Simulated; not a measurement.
Values are calculated unless marked as measured or tabulated.
Po10+, 74 electrons, occupied as [Xe] 4f14 5d6.

Level of theory: Dirac Kohn-Sham, BLYP, spin-unpolarised, spherical densities, finite nucleus; open shells fill j = l - 1/2 first; Fermi nuclear charge, rms radius 5.5628 fm (a radial shooting solver on a logarithmic mesh with Libxc functionals).

Energy parts (Ry):
| part | energy |
|---|---|
| total | -44426.5075 |
| kinetic | 52140.5438 |
| electron-nucleus | -111900.6117 |
| Hartree | 16138.3157 |
| exchange-correlation | -804.7553 |

Orbitals (lengths in bohr, moments of r in powers of bohr):
| orbital | occ. | eigenvalue (Ry) | <r^2> | <r^4> | <1/r> |
|---|---|---|---|---|---|
| 1s1/2 | 2 | -6850.602 | 0.0003357 | 3.139e-07 | 105.1 |
| 2s1/2 | 2 | -1245.237 | 0.005019 | 0.00004449 | 26.12 |
| 2p1/2 | 2 | -1198.111 | 0.003516 | 0.00002604 | 26.08 |
| 2p3/2 | 4 | -1017.534 | 0.004694 | 0.00004324 | 20.52 |
| 3s1/2 | 2 | -311.1512 | 0.03249 | 0.001599 | 9.570 |
| 3p1/2 | 2 | -289.6825 | 0.02943 | 0.001378 | 9.485 |
| 3p3/2 | 4 | -249.1034 | 0.03572 | 0.001998 | 8.027 |
| 3d3/2 | 4 | -213.7975 | 0.02714 | 0.001299 | 7.929 |
| 3d5/2 | 6 | -205.2247 | 0.02883 | 0.001450 | 7.610 |
| 4s1/2 | 2 | -81.35393 | 0.1545 | 0.03437 | 4.077 |
| 4p1/2 | 2 | -71.94553 | 0.1560 | 0.03591 | 3.969 |
| 4p3/2 | 4 | -61.85970 | 0.1863 | 0.05099 | 3.465 |
| 4d3/2 | 4 | -46.51984 | 0.1914 | 0.05733 | 3.274 |
| 4d5/2 | 6 | -44.63472 | 0.2016 | 0.06349 | 3.162 |
| 4f5/2 | 6 | -24.66897 | 0.2130 | 0.08526 | 2.847 |
| 4f7/2 | 8 | -24.22540 | 0.2188 | 0.08983 | 2.805 |
| 5s1/2 | 2 | -23.94855 | 0.7069 | 0.7019 | 1.754 |
| 5p1/2 | 2 | -20.54752 | 0.7842 | 0.8777 | 1.647 |
| 5p3/2 | 4 | -18.39347 | 0.9285 | 1.225 | 1.474 |
| 5d3/2 | 4 | -13.35133 | 1.212 | 2.161 | 1.268 |
| 5d5/2 | 2 | -13.02668 | 1.268 | 2.363 | 1.233 |

The highest occupied level is 5d5/2 at -177.24 eV. The density falls to 0.001 e/bohr^3 at r = 2.36 bohr.

Time and hardware: the run behind this needed 0.12 s of wall time on one thread (processor not recorded).
